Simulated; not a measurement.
Reactions of C₂H₉BN₂ (`CNB(C)N`).

Isolated molecules relaxed with PBE0-D4/def2-TZVP; ΔE leaves out vibrations. CCSD(T)/CBS is the MP2 limit (def2-TZVPP, def2-QZVPP) plus CCSD(T) − MP2 in def2-TZVPP, frozen cores. This one scheme is used for every species. Functionals use def2-TZVPP. Each species was taken in one conformer, which may not be the lowest.

```json
{"reaction": "`CNB(C)N` + H₂O → `CNB(N)O` + CH₄", "r2SCAN-D4 (kJ/mol)": "-110", "ωB97M-V (kJ/mol)": "-108", "B2PLYP (kJ/mol)": "-112"}
{"reaction": "`CNB(C)N` + H₂S → `CB(N)S` + CH₃NH₂", "r2SCAN-D4 (kJ/mol)": "24", "ωB97M-V (kJ/mol)": "29", "B2PLYP (kJ/mol)": "26"}
{"reaction": "`CNB(C)N` + NH₃ → `CB(N)N` + CH₃NH₂", "r2SCAN-D4 (kJ/mol)": "5", "ωB97M-V (kJ/mol)": "5", "B2PLYP (kJ/mol)": "3"}
{"reaction": "`CNB(C)N` + H₂O → `CNB(C)O` + NH₃", "r2SCAN-D4 (kJ/mol)": "-29", "ωB97M-V (kJ/mol)": "-27", "B2PLYP (kJ/mol)": "-29"}
{"reaction": "`CNB(C)N` → `CN(C)BN`", "r2SCAN-D4 (kJ/mol)": "64", "ωB97M-V (kJ/mol)": "63", "B2PLYP (kJ/mol)": "60"}
{"reaction": "`CNB(C)N` + H₂ → `CBNC` + NH₃", "r2SCAN-D4 (kJ/mol)": "62", "ωB97M-V (kJ/mol)": "60", "B2PLYP (kJ/mol)": "54"}
{"reaction": "`CNB(C)N` + `NB(F)S` → `CNBN` + `CNB(F)S`", "r2SCAN-D4 (kJ/mol)": "73", "ωB97M-V (kJ/mol)": "72", "B2PLYP (kJ/mol)": "68"}
{"reaction": "`CNB(C)N` + `OB(O)Cl` → `COB(O)Cl` + `CNBN`", "r2SCAN-D4 (kJ/mol)": "92", "ωB97M-V (kJ/mol)": "91", "B2PLYP (kJ/mol)": "86"}
{"reaction": "`CNB(C)N` + `[AlH2][CH2][SiH3]` → `CBNC` + `N[CH]([AlH2])[SiH3]`", "r2SCAN-D4 (kJ/mol)": "192", "ωB97M-V (kJ/mol)": "189", "B2PLYP (kJ/mol)": "189"}
{"reaction": "`CNB(C)N` + `CCC(CC)CC` → `CCCC(CC)CC` + `CB(N)N`", "r2SCAN-D4 (kJ/mol)": "-37", "ωB97M-V (kJ/mol)": "-38", "B2PLYP (kJ/mol)": "-35"}
```

(1) Give the CCSD(T)/CBS values in the same order. (Best estimate.)

Largest T1 diagnostic: 0.012, for `NB(F)S`.

Answers

(1) Computed: -103, 27, 6, -24, 62, 57, 72, 93, 189, -39 kJ/mol.

Wall times of runs on species here (2 to 26 atoms): PBE0-D4/def2-TZVPP single point (22 runs), 0.05 to 10 s each on 2 to 6 threads, plus one NVIDIA H100 GPU for 2 of the runs; PBE0-D4/def2-TZVP vibrational analysis (13 runs), 0.15 s to 4 min each on 2 to 4 threads. They ran on various AMD EPYC, Arm Neoverse and Intel Xeon processors (where recorded). Some hosts and some GPUs were shared, so the times are rough. The program was a development build.
